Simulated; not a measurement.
Consider the formal exchange of groups at a Zn–C bond: `B[CH](C)[ZnH]` + `COCF` → `CO[CH2][ZnH]` + `BC(C)F`.

Computed with an electronic-structure code on PBE0-D4/def2-TZVP structures; ΔE is electronic, products minus reactants. CCSD(T)/CBS adds triple-zeta CCSD(T) − MP2 to the extrapolated MP2 energy (def2 sets, frozen cores). Functionals use def2-TZVPP. Scalar relativity is left out up to krypton. Each species was taken in one conformer, which may not be the lowest.

| level | ΔE (kcal/mol) |
| --- | --- |
| r2SCAN-D4 | 25.3 |
| ωB97M-V | 23.4 |
| CCSD/def2-TZVPP | 23.8 |
| CCSD(T)/def2-TZVPP | 25.1 |
| HF/def2-QZVPP | 19.4 |
| SCS-MP2/def2-QZVPP | 23.8 |
| HF/CBS(def2) | 19.4 |
| MP2/CBS(def2) | 25.2 |

**Question.** What does CCSD(T)/CBS give? (Estimate.)

**Answer.** The calculation gave: +24.2 kcal/mol. The listed levels differ from it by 1.1, -0.8, -0.4, 0.9, -4.8, -0.4, -4.8, 1.0 kcal/mol.

Largest T1 diagnostic among the species: 0.014.

In def2-TZVPP, CCSD(T) changes the Hartree–Fock value by +5.7 kcal/mol (the triples alone add +1.3 kcal/mol) and MP2 by +6.7 kcal/mol. The D4 term adds +0.8 kcal/mol with B3LYP and +0.4 kcal/mol with PBE0; it sums over pairs of atoms, weighted by their polarisabilities, and B3LYP, whose exchange is more repulsive, gets the larger term.

B3LYP here is the variant with VWN-RPA as its local correlation; programs differ in this.

Wall times of runs on species here (9 to 11 atoms): PBE0-D4/def2-TZVPP single point (4 runs), 1.4 to 3.4 s each; B97M-V/def2-TZVPP single point (3 runs), 4.5 to 8 s each; PBE0-D4/def2-TZVP relaxation (4 runs), 11 to 32 s each; PBE0-D4/def2-TZVP vibrational analysis (3 runs), 52 to 99 s each. They ran on 2 to 4 threads of Arm Neoverse V1 or Arm Neoverse V2. The hosts were shared with other jobs. The program was a development build.
